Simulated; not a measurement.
Reactions of BFH3NTe (`NB(F)[TeH]`).

Isolated molecules relaxed with PBE0-D4/def2-TZVP; ΔE leaves out vibrations. CCSD(T)/CBS is the MP2 limit (def2-TZVPP, def2-QZVPP) plus CCSD(T) − MP2 in def2-TZVPP, frozen cores. This one scheme is used for every species. Functionals use def2-TZVPP. def2 core potentials past Kr. For As, Te outer-core shells are correlated without core-valence functions, which leaves a few kJ/mol of doubt a bond. Scalar relativity is left out up to krypton. Each species was taken in one conformer, which may not be the lowest.

```csv
reaction,PBE-D4 (kJ/mol),CCSD(T)/def2-SVP (kJ/mol),CCSD(T)/CBS(def2) (kJ/mol)
`NB(F)[TeH]` + `C[SiH3]` → `C[SiH2][TeH]` + `NBF`,-28,-20,-29
`NB(F)[TeH]` + H₂O → `NB(O)F` + H₂Te,-66,-97,-69
`NB(F)[TeH]` + H₂ → H₂Te + `NBF`,21,3,18
`NB(F)[TeH]` + HCl → `NB(F)Cl` + H₂Te,-44,-60,-42
`NB(F)[TeH]` + `N[AsH2]` → `N[AsH][TeH]` + `NBF`,-39,-25,-31
`NB(F)[TeH]` + `FC(F)F` → `FC(F)(F)[TeH]` + `NBF`,91,110,100
`NB(F)[TeH]` + `[CH3][ZnH]` → `[CH3][Zn][TeH]` + `NBF`,-85,-100,-99
```

Largest T1 diagnostic: 0.014, for `[CH3][ZnH]`.

Wall times of runs on species here (2 to 9 atoms): PBE-D4/def2-TZVPP single point (16 runs), 0.1 to 3.2 s each; PBE0-D4/def2-TZVP vibrational analysis (16 runs), 0.15 s to 2.2 min each. They ran on 2 to 4 threads of various Arm Neoverse and Intel Xeon processors (where recorded). Some hosts were shared, so the times are rough. The program was a development build.
